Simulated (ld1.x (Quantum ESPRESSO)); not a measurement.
## Rh (Z = 45): PAW pseudisation with PBE, scalar-relativistic reference atom.

| Item | Value |
| --- | --- |
| Element | Rh (Z = 45) |
| Generator | ld1.x (Quantum ESPRESSO) 7.5 |
| Type | PAW |
| Functional | PBE |
| Relativity | scalar-relativistic |
| Frozen core | [Kr] |
| Valence charge | 9 |
| Reference configuration | 4d8 5s0.5 5p0 (charge +0.5) |
| Partial waves | 5s (bound): rcut 1.55, rcutus 1.85 bohr; 5s channel at -0.15 Ry: rcut 1.55, rcutus 1.85 bohr; 5p (bound, empty): rcut 2.55, rcutus 3.45 bohr; 5p channel at 1.3 Ry: rcut 2.55, rcutus 3.45 bohr; 4d (bound): rcut 1.25, rcutus 1.75 bohr; 4d channel at 0.3 Ry: rcut 1.25, rcutus 1.75 bohr |
| Local potential | all-electron potential smoothed inside 1.45 bohr (lloc = -1) |
| Core correction | a·sin(br)/r model core, default radius (core density twice the valence density) |
| Augmentation charge | BESSEL, radius 1.40 bohr |

All-electron outer shells of the reference configuration (PBE, scalar-relativistic, ld1.x):

| shell | level (eV) | outermost node (bohr) | outermost maximum (bohr) |
| --- | --- | --- | --- |
| 4p | -54.11 | 0.47 | 0.94 |
| 4d | -9.60 | 0.46 | 1.15 |
| 5s | -7.42 | 1.19 | 2.57 |
| 5p | -3.37 | 1.35 | 3.47 |

(1) Does this generation succeed?

## Answers

(1) No. ld1.x (Quantum ESPRESSO) 7.5 stopped with "run_pseudo: Errors in PS-KS equation": the pseudo-atom solver did not find the valence states with the expected number of nodes, which is the usual sign of a ghost state. Before that it printed "Warning: n=1, l=0 expected 0 nodes, found 1".

The run behind this lasted 1.1 s of wall time on one thread (processor not recorded).
